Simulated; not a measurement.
Reactions of `CC(C)CS`.

Gas-phase electronic energies from the program, PBE0-D4/def2-TZVP geometries. CCSD(T)/CBS adds triple-zeta CCSD(T) − MP2 to the extrapolated MP2 energy (def2 sets, frozen cores). This one scheme is used for every species. Triplets are unrestricted, without spin–orbit coupling. For Mg outer-core shells are correlated without core-valence functions, which leaves a few kJ/mol of doubt a bond. Each species was taken in one conformer, which may not be the lowest.

(1) Order these by ΔE at CCSD(T)/CBS, lowest first. (Best estimate.)
A. `CC(C)CS` + `F[SiH3]` → `F[SiH2]CS` + `CCC`
B. `CC(C)CS` + H₂ → `CC(C)C` + H₂S
C. `CC(C)CS` → `CCCCS`
D. `CC(C)CS` → `[CH2]` (triplet) + `CCCS`
E. `CC(C)CS` + `CC` → `CCC(C)CS` + CH₄
F. `CC(C)CS` + `[OH][Mg][O][SiH3]` → `C[O][Mg][O][SiH3]` + `CCCS`
G. `CC(C)CS` + `OB(O)F` → `CC(C)OB(O)F` + CH₃SH

Largest T1 diagnostic: 0.012, for `OB(O)F`.

Answers

(1) B (-67.5 kJ/mol), A (-31.7 kJ/mol), E (-7.1 kJ/mol), C (+6.0 kJ/mol), G (+37.7 kJ/mol), F (+65.6 kJ/mol), D (+442.6 kJ/mol).

Wall times of runs on species here: PBE0-D4/def2-TZVP vibrational analysis (14 runs), 0.15 s to 4.7 min each. They ran on 2 to 4 threads of various AMD EPYC, Arm Neoverse and Intel Xeon processors (where recorded). Some shared hosts; development build.
